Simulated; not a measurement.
The gradient vanishes at this geometry of CH3N.

```xyz
5

C     -0.0438     0.0041    -0.0010
N      1.3542    -0.1260     0.0332
H     -0.4928    -0.7373    -0.6808
H     -0.4790    -0.1469     0.9995
H     -0.3386     1.0060    -0.3507
```
Charge 0, spin multiplicity 3.

Task: Is this stationary point a minimum or a saddle point for r2SCAN/def2-TZVP, unrestricted? Give the evidence from the Hessian.

Result: Minimum. Vibrational wavenumbers (cm⁻¹): 952, 952, 1066, 1364, 1410, 1410, 2927, 2994, 2994. No other multiplicity that converged ends lower. At this point <S²> = 2.01.
